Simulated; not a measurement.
`O=C[SiH2][SiH2]F`, charge 0, multiplicity 1.

Q: Give a relaxed structure at PBE0-D4/def2-TZVP (the Gaussian-basis code of the program). (Estimate.)

A: the program gave:
Cartesian coordinates in Å:
```
O -1.608 -1.426 -0.537
C -1.818 -0.359 -0.013
Si -0.348 0.814 0.413
Si 1.542 -0.375 -0.309
F 2.860 0.495 -0.008
H -2.868 -0.063 0.220
H -0.364 1.085 1.877
H -0.551 2.107 -0.298
H 1.484 -0.621 -1.770
H 1.669 -1.658 0.425
```
Point group Cs.
This is one stationary point; other conformers may exist.

Wall-clock time of a run on this molecule (10 atoms): PBE0-D4/def2-TZVP relaxation, 33 s. It ran on 4 threads of Arm Neoverse V1. The host was shared with other jobs. The program was a development build.
